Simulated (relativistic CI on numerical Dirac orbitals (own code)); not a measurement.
Radial parameters of Ac²⁹⁺

These numbers are calculated, not measured: Dirac-Coulomb-Breit CI, KLI orbitals optimised for each configuration, model QED (radiative potential, 1s self-energy scaled to tabulated hydrogen-like ionisation energies), unscaled Slater integrals (own radial code, finite nucleus).

Slater integrals F^k, G^k are unscaled and averaged over j, outside the closed core [Kr]; ζ comes from projecting the Hamiltonian with its Breit term on Σ l·s of the shell.

- 4d¹⁰4f¹³5s: ζ(4f) = 20946, G^3(4f,5s) = 42878 cm⁻¹; <r>(4f) = 0.3581, <r^2>(4f) = 0.1483, <r>(5s) = 0.643, <r^2>(5s) = 0.4606 (bohr units).
- 4d¹⁰4f¹²5s²: F^2(4f,4f) = 292020, F^4(4f,4f) = 189430, F^6(4f,4f) = 138220, ζ(4f) = 21352 cm⁻¹; <r>(4f) = 0.3552, <r^2>(4f) = 0.1459 (bohr units).
- 4d¹⁰4f¹³5p: ζ(4f) = 21005, F^2(4f,5p) = 117290, G^2(4f,5p) = 36596, G^4(4f,5p) = 34262, ζ(5p) = 321980 cm⁻¹; <r>(4f) = 0.3579, <r^2>(4f) = 0.1481, <r>(5p) = 0.6899, <r^2>(5p) = 0.5323 (bohr units).

Averages of the first 10 configurations, taken without configuration mixing, which lowers the lowest level and can move excited configurations by several eV; other configurations of the list can lie among them:

| Configuration | Parity | States | Average energy above the lowest level (eV) |
| --- | --- | --- | --- |
| 4d¹⁰4f¹⁴ | even | 1 | 0.2 |
| 4d¹⁰4f¹³5s | odd | 28 | 124.1 |
| 4d¹⁰4f¹²5s² | even | 91 | 259.4 |
| 4d¹⁰4f¹³5p | even | 84 | 226.8 |
| 4d¹⁰4f¹²5s5p | odd | 1092 | 358.8 |
| 4d¹⁰4f¹²5p² | even | 1365 | 465.0 |
| 4d¹⁰4f¹³5d | odd | 140 | 352.0 |
| 4d¹⁰4f¹²5s5d | even | 1820 | 487.0 |
| 4d⁹4f¹³5s² | odd | 140 | 603.5 |
| 4d¹⁰4f¹²5p5d | odd | 5460 | 590.4 |

Cost: the run behind this needed 1.7 s of wall time on one thread (processor not recorded).
